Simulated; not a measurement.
`CSC#N` and `B[SiH2]SC#N` differ in one atom or group.

PBE0-D4/def2-TZVP geometries, multiplicity 1. Each molecule was computed in one conformer, which needn't be the lowest.

| property | `CSC#N` |
| --- | --- |
| LUMO energy (B3LYP/def2-TZVPP) / eV | -1.07 |
| HOMO energy (PBE0/def2-TZVPP) / eV | -7.65 |
| HOMO energy (B3LYP/def2-TZVPP) / eV | -7.43 |
| LUMO energy (PBE0/def2-TZVPP) / eV | -0.82 |
| ideal-gas entropy at 298 K and 1 bar (rigid rotor, harmonic PBE0-D4/def2-TZVP) / J/(mol·K) | 297 |
| LUMO energy (ωB97M-V/def2-TZVPP) / eV | 1.26 |

Question: What does the change do to each property? (An estimate is asked.)

Answer: the program gave:
```tsv
property	`B[SiH2]SC#N`	shift
LUMO energy (B3LYP/def2-TZVPP) / eV	-2.05	-0.98
HOMO energy (PBE0/def2-TZVPP) / eV	-8.02	-0.37
HOMO energy (B3LYP/def2-TZVPP) / eV	-7.82	-0.39
LUMO energy (PBE0/def2-TZVPP) / eV	-1.86	-1.04
ideal-gas entropy at 298 K and 1 bar (rigid rotor, harmonic PBE0-D4/def2-TZVP) / J/(mol·K)	337	40
LUMO energy (ωB97M-V/def2-TZVPP) / eV	-0.02	-1.28
```

With PBE0 the HOMO falls by 0.37 eV and the LUMO falls by 1.04 eV, so the gap narrows by about 0.67 eV. PBE moves the HOMO by -0.52 eV and ωB97M-V by -0.26 eV. The zero-point energy changes by 3.3 kJ/mol with +6 modes.

B3LYP here is the variant with VWN-RPA as its local correlation; programs differ in this.

Positive LUMOs are unbound, so they and the gaps depend on the basis.

Wall-clock times of runs on species here (7 to 9 atoms): PBE0-D4/def2-TZVPP single point (2 runs), 2.4 to 5 s each; B97M-V/def2-TZVPP single point (2 runs), 7.5 to 15 s each; wB97M-V/def2-TZVPP single point (2 runs), 8.5 to 19 s each; PBE0-D4/def2-TZVP relaxation (2 runs), 20 to 55 s each; PBE0-D4/def2-TZVP vibrational analysis (2 runs), 74 s to 3.3 min each. They ran on 2 threads of Arm Neoverse V1. The hosts were shared, and the program was a development build.
